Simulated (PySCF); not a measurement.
## Which basis set comes closest?

Molecule: SMILES O=Cc1ccsc1, C5H4OS.

Molfile (atoms numbered from 1):
```
C5H4OS
     RDKit          3D

 11 11  0  0  0  0  0  0  0  0999 V2000
   -2.6741    0.5039    0.5998 O   0  0  0  0  0  0  0  0  0  0  0  0
   -1.8444   -0.2949    0.2419 C   0  0  0  0  0  0  0  0  0  0  0  0
   -0.4138    0.0044    0.0721 C   0  0  0  0  0  0  0  0  0  0  0  0
    0.5757   -0.9399   -0.3404 C   0  0  0  0  0  0  0  0  0  0  0  0
    1.8245   -0.3883   -0.4107 C   0  0  0  0  0  0  0  0  0  0  0  0
    1.7994    1.2777    0.0239 S   0  0  0  0  0  0  0  0  0  0  0  0
    0.1205    1.2548    0.3039 C   0  0  0  0  0  0  0  0  0  0  0  0
   -2.1266   -1.3536    0.0085 H   0  0  0  0  0  0  0  0  0  0  0  0
    0.3608   -1.9844   -0.5730 H   0  0  0  0  0  0  0  0  0  0  0  0
    2.7612   -0.8670   -0.6931 H   0  0  0  0  0  0  0  0  0  0  0  0
   -0.4249    2.1412    0.6258 H   0  0  0  0  0  0  0  0  0  0  0  0
  1  2  2  0
  2  3  1  0
  3  4  1  0
  4  5  2  0
  5  6  1  0
  6  7  1  0
  7  3  2  0
  2  8  1  0
  4  9  1  0
  5 10  1  0
  7 11  1  0
M  END
```

Geometry PBE0-D3(BJ)/def2-SVP throughout; GIAO in PySCF 2.14, gas phase, one conformer, non-relativistic; equivalent atoms averaged; functional PBE0.

Reference values (estimated from measurements, as parent shift plus tabulated substituent increments; solution, not stated per compound (mostly CDCl3 or CCl4); Pretsch, Buehlmann, Badertscher, Structure Determination of Organic Compounds, 4th ed. (2009)): δ(H11) = 8.12 ppm, δ(H9) = 7.53 ppm, δ(H10) = 7.37 ppm. Computed shifts are taken against TMS, calculated as an isolated molecule at each level.

How do the basis sets STO-3G, pcSseg-0, 6-31G, 6-31G*, cc-pVDZ, def2-SVP, pcSseg-1, aug-cc-pVDZ, 6-311+G(2d,p), def2-TZVP, cc-pVTZ, IGLO-III, pcSseg-2 perform against the reference? Times are CPU seconds on shared hosts with different chips, so compare them loosely.

Results:


```
    basis set  functions   H11    H9   H10  mean abs. error H  core-s
       STO-3G         43  7.46  6.65  6.74               0.72     3.4
     pcSseg-0         75  8.24  7.25  7.03               0.25     5.6
        6-31G         75  8.40  7.43  7.23               0.17     6.8
       6-31G*        110  8.05  7.24  6.96               0.26     9.8
      cc-pVDZ        122  8.18  7.22  7.13               0.20     8.3
     def2-SVP        122  8.07  7.19  6.97               0.26     7.5
     pcSseg-1        146  8.26  7.43  7.21               0.13      22
  aug-cc-pVDZ        201  8.54  7.62  7.51               0.22      18
6-311+G(2d,p)        221  8.49  7.58  7.44               0.16      23
    def2-TZVP        247  8.46  7.61  7.41               0.15      24
      cc-pVTZ        270  8.45  7.53  7.40               0.12      27
     IGLO-III        294  8.50  7.55  7.41               0.15      28
     pcSseg-2        315  8.51  7.66  7.42               0.19      47
```

For ¹H the closest is cc-pVTZ (0.12 ppm, with pcSseg-1, IGLO-III practically level) and the furthest STO-3G (0.72 ppm). Where a smaller basis beats a larger one, errors probably cancel; the largest sets show where the functional converges. One molecule is a small sample, and vibrational and solvent effects are absent from the calculation.

A small basis that lands close on one nucleus may do so by chance; judge by the trend and by all nuclei.
